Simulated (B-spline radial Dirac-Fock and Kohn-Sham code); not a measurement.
Pa⁴⁹⁺: eigenvalues, ΔSCF and the reference

System: Pa⁴⁹⁺, [Kr] 4d6.

The density-functional columns are spherical, spin-unpolarised Dirac-Kohn-Sham results without Breit or QED terms: −ε is minus the orbital energy of the initial state and ΔSCF the difference of two total energies. The reference in the last column comes from Dirac-Fock energy differences between relaxed states, corrected for Breit and QED terms. All numbers are from a radial atomic solver, in eV; a selection of levels is shown. The Kohn-Sham columns are given as differences from the reference. For the 1s level of heavy atoms much of the gap between ΔSCF and the reference is the Breit and QED part, -710.3 eV here; for other levels the error of the functional can be larger.

| level | LDA −ε − DF | LDA ΔSCF − DF | Dirac-Fock |
| --- | --- | --- | --- |
| K | -84.7 | +705.3 | 115061.7 |
| L1 | -213.9 | -36.1 | 23578.3 |
| L2 | -142.8 | +80.5 | 22779.2 |
| L3 | -181.2 | +0.1 | 19194.7 |
| M1 | -133.7 | -61.5 | 7765.6 |
| M2 | -108.5 | -31.8 | 7411.5 |
| M3 | -107.4 | -38.7 | 6559.5 |
| M4 | -79.6 | -0.3 | 6009.4 |
| M5 | -82.4 | -5.7 | 5837.3 |
| N1 | -60.9 | -23.1 | 3498.7 |
| N2 | -43.6 | -5.1 | 3334.4 |
| N3 | -45.3 | -9.8 | 3063.6 |
| N4,5 | -32.5 | +3.8 | 2788.3 |

Values without a named source are computed, but for edge energies of neutral atoms, which are taken from tables.
